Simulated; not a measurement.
Rg I, configuration [Rn] 5f14 6d10 7s1 (a chosen configuration; the ground configuration is not known).

Calculated with a radial shooting solver on a logarithmic mesh with Libxc functionals: Dirac Kohn-Sham, revPBE, spin-unpolarised, spherical densities, point nucleus.

Energy parts (hartree):
total: -46347.5841
kinetic: 67048.6332
electron-nucleus: -129262.8448
Hartree: 16560.9527
exchange-correlation: -694.3252

Orbitals (lengths in bohr, moments of r in powers of bohr; <r^-3> diverges for s and p1/2; r(90%) holds 90 % of the orbital's charge):
| orbital | occ. | eigenvalue (hartree) | <r> | r(90%) | <r^-3> | <r^2> | small-component weight |
|---|---|---|---|---|---|---|---|
| 1s1/2 | 2 | -6914.989 | 0.009897 | 0.0189 | - | 0.0001432 | 2.04e-01 |
| 2s1/2 | 2 | -1398.838 | 0.04070 | 0.0658 | - | 0.002043 | 5.02e-02 |
| 2p1/2 | 2 | -1353.906 | 0.03180 | 0.0558 | - | 0.001332 | 5.03e-02 |
| 2p3/2 | 4 | -973.3337 | 0.04509 | 0.0735 | 71520 | 0.002485 | 3.81e-02 |
| 3s1/2 | 2 | -373.2042 | 0.1080 | 0.161 | - | 0.01353 | 1.76e-02 |
| 3p1/2 | 2 | -353.4207 | 0.1002 | 0.154 | - | 0.01190 | 1.75e-02 |
| 3p3/2 | 4 | -261.5526 | 0.1239 | 0.186 | 19350 | 0.01791 | 1.39e-02 |
| 3d3/2 | 4 | -233.8938 | 0.1056 | 0.165 | 3504 | 0.01312 | 1.38e-02 |
| 3d5/2 | 6 | -218.1221 | 0.1121 | 0.173 | 2350 | 0.01463 | 1.30e-02 |
| 4s1/2 | 2 | -105.7420 | 0.2320 | 0.333 | - | 0.06101 | 6.82e-03 |
| 4p1/2 | 2 | -96.49938 | 0.2282 | 0.332 | - | 0.05958 | 6.70e-03 |
| 4p3/2 | 4 | -70.43497 | 0.2716 | 0.392 | 5649 | 0.08386 | 5.30e-03 |
| 4d3/2 | 4 | -57.02901 | 0.2631 | 0.388 | 998.7 | 0.07974 | 5.07e-03 |
| 4d5/2 | 6 | -52.80777 | 0.2746 | 0.404 | 645.7 | 0.08664 | 4.78e-03 |
| 4f5/2 | 6 | -35.20355 | 0.2540 | 0.387 | 175.1 | 0.07449 | 4.43e-03 |
| 4f7/2 | 8 | -33.96712 | 0.2594 | 0.394 | 158.8 | 0.07753 | 4.31e-03 |
| 5s1/2 | 2 | -26.94862 | 0.4604 | 0.648 | - | 0.2373 | 2.56e-03 |
| 5p1/2 | 2 | -22.93250 | 0.4696 | 0.666 | - | 0.2481 | 2.44e-03 |
| 5p3/2 | 4 | -15.54501 | 0.5553 | 0.786 | 1593 | 0.3462 | 1.87e-03 |
| 5d3/2 | 4 | -9.97124 | 0.5890 | 0.849 | 253.2 | 0.3932 | 1.63e-03 |
| 5d5/2 | 6 | -8.92727 | 0.6148 | 0.886 | 160.1 | 0.4282 | 1.52e-03 |
| 6s1/2 | 2 | -4.63648 | 0.9499 | 1.34 | - | 1.006 | 7.44e-04 |
| 6p1/2 | 2 | -3.24043 | 1.022 | 1.45 | - | 1.170 | 6.41e-04 |
| 5f5/2 | 6 | -2.39949 | 0.7236 | 1.09 | 31.38 | 0.6106 | 1.08e-03 |
| 5f7/2 | 8 | -2.18582 | 0.7414 | 1.12 | 27.90 | 0.6416 | 1.04e-03 |
| 6p3/2 | 4 | -1.76420 | 1.267 | 1.82 | 292.9 | 1.803 | 4.20e-04 |
| 7s1/2 | 1 | -0.31124 | 2.555 | 3.78 | - | 7.445 | 9.74e-05 |
| 6d3/2 | 4 | -0.29632 | 1.761 | 2.70 | 25.92 | 3.650 | 2.18e-04 |
| 6d5/2 | 6 | -0.19646 | 1.944 | 3.03 | 14.46 | 4.514 | 1.80e-04 |
| 7p1/2 | 0 | -0.08386 | 3.606 | 5.70 | - | 15.50 | 4.61e-05 |

The highest occupied level is 6d5/2 at -5.346 eV. The density falls to 0.001 e/bohr^3 at r = 4.36 bohr. Summed over all electrons, <r^2> = 78.75 bohr^2, which gives a Langevin (diamagnetic) susceptibility term of -62.4 x 10^-6 cm^3/mol.

The run behind this took 0.24 s of wall time on one thread (processor not recorded).
